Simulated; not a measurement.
Reaction (formal exchange of groups at the Si–Si bond): `C[Si](F)([SiH3])[SiH3]` + `SSS` → `[SiH3]SS` + `C[Si](F)([SiH3])S`

Computed with an electronic-structure code on PBE0-D4/def2-TZVP structures; ΔE is electronic, products minus reactants. CBS: MP2 limit from def2 TZ/QZ plus the TZ coupled-cluster correction, frozen cores. DFT in def2-TZVPP. B3LYP here is the variant with VWN-RPA as its local correlation; programs differ in this. Each species was taken in one conformer, which may not be the lowest.

Problem. Is it downhill or uphill in electronic energy at CCSD(T)/CBS, and by how much? (Best estimate.)

Solution. The program gave: Downhill: ΔE = -1.62 eV.

Problem. What do these levels give: B3LYP-D4, ωB97M-V, PBE, PBE0, B3LYP, MP2/def2-TZVPP, SCS-MP2/def2-TZVPP, CCSD/def2-TZVPP, CCSD(T)/def2-TZVPP, HF/def2-QZVPP, HF/CBS(def2), MP2/CBS(def2)? (Best estimate.)

Solution. Computed: B3LYP-D4 -1.48, ωB97M-V -1.65, PBE -1.33, PBE0 -1.48, B3LYP -1.46, MP2/def2-TZVPP -1.77, SCS-MP2/def2-TZVPP -1.73, CCSD/def2-TZVPP -1.67, CCSD(T)/def2-TZVPP -1.65, HF/def2-QZVPP -1.74, HF/CBS(def2) -1.74, MP2/CBS(def2) -1.74 eV.

Largest T1 diagnostic among the species: 0.014.

From PBE to PBE0 (25 % exact exchange), in def2-TZVPP and without D4, ΔE moves by −0.14 eV.

Wall-clock times of runs on species here (5 to 14 atoms): PBE0-D4/def2-TZVPP single point (4 runs), 1.6 to 3.8 s each on 2 to 4 threads, plus one NVIDIA H100 GPU for one of the runs; PBE0-D4/def2-TZVP vibrational analysis (2 runs), 34 to 71 s each on 2 threads. They ran on various AMD EPYC and Arm Neoverse processors. The hosts and some GPUs were shared, so the times are rough. The program was a development build.
